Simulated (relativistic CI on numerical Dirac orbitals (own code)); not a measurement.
Calculated levels, Es46+

These numbers are calculated, not measured: Dirac-Coulomb-Breit CI, KLI orbitals optimised for each configuration, model QED (radiative potential, 1s self-energy scaled to tabulated hydrogen-like ionisation energies), unscaled Slater integrals (own radial code, finite nucleus).

Configurations in the expansion (outside the closed core [Ar] 3d10): 4s2.4p6.4d10.4f7, 4s2.4p6.4d9.4f8, 4s2.4p6.4d10.4f6.5s, 4s2.4p5.4d10.4f8, 4s2.4p6.4d10.4f6.5p, 4s2.4p6.4d10.4f5.5s2, 4s.4p6.4d10.4f8, 4s2.4p6.4d10.4f6.6s, 4p6.4d10.4f9, 4p6.4d10.4f7.5s2. Levels of other configurations are missing.

The lowest level is 4s2.4p6.4d10.4f7 4D°_7/2, with 21 % of that term; Hund's rules for 4s2.4p6.4d10.4f7 give 8S° with J = 7/2, of which the calculation keeps J, while another term leads.

| No. | Configuration | Term | J | E (cm⁻¹) | % | Landé g | jj configuration (%) |
| --- | --- | --- | --- | --- | --- | --- | --- |
| 1 | 4s2.4p6.4d10.4f7 | 4D° | 7/2 | 0 | 21 | 1.357 | 4f7/2 (84) |
| 2 | 4s2.4p6.4d10.4f7 | 8S° | 7/2 | 106610 | 26 | 1.295 | 4f5/2^5 4f7/2^2 (70) |
| 3 | 4s2.4p6.4d10.4f7 | 4D° | 5/2 | 161886 | 20 | 1.256 | 4f5/2^5 4f7/2^2 (92) |
| 4 | 4s2.4p6.4d10.4f7 | 4H° | 9/2 | 163180 | 23 | 1.129 | 4f5/2^5 4f7/2^2 (96) |
| 5 | 4s2.4p6.4d10.4f7 | 4K° | 17/2 | 176688 | 31 | 1.095 | 4f5/2^5 4f7/2^2 (94) |
| 6 | 4s2.4p6.4d10.4f7 | 4D° | 7/2 | 191608 | 13 | 1.168 | 4f5/2^5 4f7/2^2 (78) |
| 7 | 4s2.4p6.4d10.4f7 | 4H° | 11/2 | 194838 | 17 | 1.085 | 4f5/2^5 4f7/2^2 (90) |
| 8 | 4s2.4p6.4d10.4f7 | 2I° | 13/2 | 201418 | 21 | 1.077 | 4f5/2^5 4f7/2^2 (91) |
| 9 | 4s2.4p6.4d10.4f7 | 6P° | 3/2 | 203495 | 23 | 1.746 | 4f5/2^5 4f7/2^2 (77) |
| 10 | 4s2.4p6.4d10.4f7 | 2G° | 9/2 | 214306 | 15 | 1.126 | 4f5/2^5 4f7/2^2 (90) |
| 11 | 4s2.4p6.4d10.4f7 | 4K° | 15/2 | 221674 | 21 | 1.114 | 4f5/2^5 4f7/2^2 (83) |
| 12 | 4s2.4p6.4d10.4f7 | 4H° | 11/2 | 242616 | 20 | 1.153 | 4f5/2^5 4f7/2^2 (86) |
| 13 | 4s2.4p6.4d10.4f7 | 4D° | 5/2 | 243360 | 19 | 1.096 | 4f5/2^5 4f7/2^2 (79) |
| 14 | 4s2.4p6.4d10.4f7 | 8S° | 7/2 | 253133 | 21 | 1.243 | 4f5/2^4 4f7/2^3 (54) |
| 15 | 4s2.4p6.4d10.4f7 | 4H° | 13/2 | 258975 | 20 | 1.126 | 4f5/2^5 4f7/2^2 (87) |
| 16 | 4s2.4p6.4d10.4f7 | 4G° | 7/2 | 270007 | 18 | 1.076 | 4f5/2^5 4f7/2^2 (76) |
| 17 | 4s2.4p6.4d10.4f7 | 4D° | 3/2 | 271409 | 31 | 0.859 | 4f5/2^5 4f7/2^2 (73) |
| 18 | 4s2.4p6.4d10.4f7 | 4D° | 1/2 | 290851 | 59 | 0.285 | 4f5/2^5 4f7/2^2 (75) |
| 19 | 4s2.4p6.4d10.4f7 | 6D° | 9/2 | 292299 | 18 | 1.146 | 4f5/2^4 4f7/2^3 (66) |
| 20 | 4s2.4p6.4d10.4f7 | 2G° | 9/2 | 299278 | 18 | 1.076 | 4f5/2^5 4f7/2^2 (53) |
| 21 | 4s2.4p6.4d10.4f7 | 6I° | 17/2 | 305328 | 35 | 1.067 | 4f5/2^4 4f7/2^3 (91) |
| 22 | 4s2.4p6.4d10.4f7 | 6P° | 5/2 | 311581 | 37 | 1.293 | 4f5/2^4 4f7/2^3 (80) |
| 23 | 4s2.4p6.4d10.4f7 | 6I° | 11/2 | 313875 | 38 | 1.112 | 4f5/2^4 4f7/2^3 (88) |
| 24 | 4s2.4p6.4d10.4f7 | 6D° | 7/2 | 320282 | 28 | 1.092 | 4f5/2^4 4f7/2^3 (81) |
| 25 | 4s2.4p6.4d10.4f7 | 6I° | 13/2 | 324964 | 42 | 1.101 | 4f5/2^4 4f7/2^3 (82) |
| 26 | 4s2.4p6.4d10.4f7 | 6I° | 15/2 | 326893 | 33 | 1.111 | 4f5/2^4 4f7/2^3 (78) |
| 27 | 4s2.4p6.4d10.4f7 | 6D° | 3/2 | 334247 | 18 | 1.342 | 4f5/2^4 4f7/2^3 (90) |
| 28 | 4s2.4p6.4d10.4f7 | 2F° | 5/2 | 336066 | 32 | 0.852 | 4f5/2^5 4f7/2^2 (49) |
| 29 | 4s2.4p6.4d10.4f7 | 4N° | 19/2 | 339034 | 33 | 1.045 | 4f5/2^4 4f7/2^3 (98) |
| 30 | 4s2.4p6.4d10.4f7 | 2O° | 23/2 | 339310 | 42 | 1.049 | 4f5/2^4 4f7/2^3 (98) |
| 31 | 4s2.4p6.4d10.4f7 | 6D° | 1/2 | 340075 | 55 | 2.164 | 4f5/2^4 4f7/2^3 (82) |
| 32 | 4s2.4p6.4d10.4f7 | 4H° | 13/2 | 348945 | 29 | 1.076 | 4f5/2^4 4f7/2^3 (96) |
| 33 | 4s2.4p6.4d10.4f7 | 4G° | 9/2 | 351306 | 23 | 1.101 | 4f5/2^4 4f7/2^3 (90) |
| 34 | 4s2.4p6.4d10.4f7 | 4K° | 11/2 | 354250 | 25 | 1.068 | 4f5/2^4 4f7/2^3 (94) |
| 35 | 4s2.4p6.4d10.4f7 | 6G° | 7/2 | 354375 | 31 | 1.111 | 4f5/2^4 4f7/2^3 (94) |
| 36 | 4s2.4p6.4d10.4f7 | 4N° | 21/2 | 359973 | 34 | 1.046 | 4f5/2^4 4f7/2^3 (95) |
| 37 | 4s2.4p6.4d10.4f7 | 6P° | 3/2 | 361292 | 27 | 1.505 | 4f5/2^4 4f7/2^3 (64) |
| 38 | 4s2.4p6.4d10.4f7 | 4L° | 15/2 | 364559 | 33 | 1.030 | 4f5/2^4 4f7/2^3 (91) |
| 39 | 4s2.4p6.4d10.4f7 | 4H° | 11/2 | 367299 | 35 | 1.075 | 4f5/2^4 4f7/2^3 (96) |
| 40 | 4s2.4p6.4d10.4f7 | 2F° | 5/2 | 369896 | 20 | 1.004 | 4f5/2^4 4f7/2^3 (77) |
| 41 | 4s2.4p6.4d10.4f7 | 6G° | 9/2 | 374794 | 21 | 1.076 | 4f5/2^4 4f7/2^3 (90) |
| 42 | 4s2.4p6.4d10.4f7 | 6G° | 11/2 | 380588 | 23 | 1.067 | 4f5/2^4 4f7/2^3 (90) |
| 43 | 4s2.4p6.4d10.4f7 | 6F° | 5/2 | 380713 | 27 | 1.069 | 4f5/2^4 4f7/2^3 (86) |
| 44 | 4s2.4p6.4d10.4f7 | 4G° | 7/2 | 381813 | 35 | 0.982 | 4f5/2^4 4f7/2^3 (91) |
| 45 | 4s2.4p6.4d10.4f7 | 4K° | 15/2 | 383064 | 27 | 1.063 | 4f5/2^4 4f7/2^3 (97) |
| 46 | 4s2.4p6.4d10.4f7 | 4I° | 13/2 | 385291 | 17 | 1.080 | 4f5/2^4 4f7/2^3 (90) |
| 47 | 4s2.4p6.4d10.4f7 | 4I° | 15/2 | 385985 | 26 | 1.119 | 4f5/2^4 4f7/2^3 (95) |
| 48 | 4s2.4p6.4d10.4f7 | 2H° | 9/2 | 389050 | 34 | 0.973 | 4f5/2^4 4f7/2^3 (92) |
| 49 | 4s2.4p6.4d10.4f7 | 2L° | 17/2 | 391248 | 31 | 1.024 | 4f5/2^4 4f7/2^3 (91) |
| 50 | 4s2.4p6.4d10.4f7 | 2M° | 19/2 | 392998 | 30 | 1.052 | 4f5/2^4 4f7/2^3 (96) |
| 51 | 4s2.4p6.4d10.4f7 | 6F° | 3/2 | 395917 | 31 | 0.774 | 4f5/2^4 4f7/2^3 (80) |
| 52 | 4s2.4p6.4d10.4f7 | 2I° | 13/2 | 396873 | 40 | 1.051 | 4f5/2^4 4f7/2^3 (96) |
| 53 | 4s2.4p6.4d10.4f7 | 4L° | 17/2 | 399262 | 35 | 1.076 | 4f5/2^4 4f7/2^3 (97) |
| 54 | 4s2.4p6.4d10.4f7 | 4H° | 9/2 | 400166 | 28 | 1.066 | 4f5/2^4 4f7/2^3 (93) |
| 55 | 4s2.4p6.4d10.4f7 | 4H° | 11/2 | 401483 | 28 | 1.068 | 4f5/2^4 4f7/2^3 (89) |
| 56 | 4s2.4p6.4d10.4f7 | 4H° | 13/2 | 403096 | 19 | 1.053 | 4f5/2^4 4f7/2^3 (88) |
| 57 | 4s2.4p6.4d10.4f7 | 4G° | 7/2 | 403512 | 21 | 1.104 | 4f5/2^4 4f7/2^3 (79) |
| 58 | 4s2.4p6.4d10.4f7 | 4D° | 1/2 | 408349 | 63 | 0.441 | 4f5/2^4 4f7/2^3 (81) |
| 59 | 4s2.4p6.4d10.4f7 | 4D° | 3/2 | 409691 | 38 | 1.056 | 4f5/2^4 4f7/2^3 (70) |
| 60 | 4s2.4p6.4d10.4f7 | 4G° | 5/2 | 412502 | 42 | 0.755 | 4f5/2^4 4f7/2^3 (81) |
| 61 | 4s2.4p6.4d10.4f7 | 4H° | 7/2 | 413913 | 22 | 1.029 | 4f5/2^4 4f7/2^3 (86) |
| 62 | 4s2.4p6.4d10.4f7 | 2G° | 7/2 | 419525 | 29 | 1.133 | 4f5/2^3 4f7/2^4 (52) |
| 63 | 4s2.4p6.4d10.4f7 | 2I° | 11/2 | 423701 | 23 | 1.020 | 4f5/2^4 4f7/2^3 (86) |
| 64 | 4s2.4p6.4d10.4f7 | 4D° | 5/2 | 426051 | 41 | 1.274 | 4f5/2^4 4f7/2^3 (92) |
| 65 | 4s2.4p6.4d10.4f7 | 2I° | 13/2 | 428367 | 21 | 1.024 | 4f5/2^4 4f7/2^3 (89) |
| 66 | 4s2.4p6.4d10.4f7 | 4K° | 15/2 | 431359 | 29 | 1.049 | 4f5/2^4 4f7/2^3 (94) |
| 67 | 4s2.4p6.4d10.4f7 | 2G° | 7/2 | 432110 | 23 | 1.052 | 4f5/2^4 4f7/2^3 (72) |
| 68 | 4s2.4p6.4d10.4f7 | 4G° | 9/2 | 436357 | 37 | 1.166 | 4f5/2^4 4f7/2^3 (76) |
| 69 | 4s2.4p6.4d10.4f7 | 4L° | 17/2 | 437295 | 29 | 1.042 | 4f5/2^4 4f7/2^3 (84) |
| 70 | 4s2.4p6.4d10.4f7 | 4L° | 19/2 | 442565 | 41 | 1.066 | 4f5/2^4 4f7/2^3 (77) |

Energies count from the lowest computed level; ° marks odd parity. Filled j subshells are mostly left out of the jj labels.

The mean weight of the leading LS term, summed over parents, in these 70 levels is 29 %, and that of the leading jj configuration (from the same eigenvectors) 84 %, so jj coupling describes them better and the LS labels are nominal.

At this charge energies of transitions that change n are usually good to better than 1 %, and those within a shell (Δn = 0) to a few per cent.

LS names give the leading component of a level, which can be under half, so a name can repeat, a term be missing and a line seem to break the LS rules.

Run time: the calculation behind this took 9.3 s of wall time on one thread (processor not recorded).
